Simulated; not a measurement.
Reaction (hydrogenolysis of the Se–B bond): `CB[Se]C` + H₂ → `C[SeH]` + `BC`

Gas-phase electronic energies from the program, PBE0-D4/def2-TZVP geometries. CBS: MP2 limit from def2 TZ/QZ plus the TZ coupled-cluster correction, frozen cores. This one scheme is used for every species. Functionals use def2-TZVPP. For Se outer-core shells are correlated without core-valence functions, which leaves a few kJ/mol of doubt a bond. Scalar relativity is left out up to krypton. One conformer a species, not always the lowest.

CCSD(T)/CBS gives +83.3 kJ/mol.

(1) Another level gave +82.8 kJ/mol. Which?
A. CAM-B3LYP-D4/def2-TZVPP
B. r2SCANh/def2-TZVPP
C. PBE-D4/def2-TZVPP
D. revPBE/def2-TZVPP

(2) What do rigid-rotor, harmonic-oscillator terms from PBE0-D4/def2-TZVP frequencies (298.15 K, 1 bar) make of the CCSD(T)/CBS value? (Estimate.)

Largest T1 diagnostic among the species: 0.012.

Results:

(1) B. r2SCANh 82.8, PBE-D4 90.5, CAM-B3LYP-D4 70.3, revPBE 78.7 kJ/mol.

(2) The program gave: ΔZPE = +7.9 kJ/mol, ΔH = +87.5 kJ/mol, ΔS = 43 J/(mol·K), ΔG = +74.8 kJ/mol.

At CCSD(T), def2-SVP lies −7.7 kJ/mol from the extrapolated value and def2-TZVPP −2.4 kJ/mol. From PBE to PBE0 (25 % exact exchange), in def2-TZVPP and without D4, ΔE moves by −6.7 kJ/mol.

CCSD(T)/CBS has its own doubt, a few kJ/mol and more with outer-core shells, so smaller differences from it don't rank the levels.

Wall-clock times of runs on species here (2 to 11 atoms): CCSD(T)/def2-SVP single point (4 runs), 0.1 to 5.5 s each; PBE-D4/def2-TZVPP single point (4 runs), 0.1 to 1.9 s each; PBE0-D4/def2-TZVP relaxation (4 runs), 0.15 to 50 s each; PBE0-D4/def2-TZVP vibrational analysis (4 runs), 0.15 s to 2 min each. They ran on 2 to 4 threads of Intel Xeon Platinum 8375C (where recorded). Some hosts were shared, and the program was a development build.
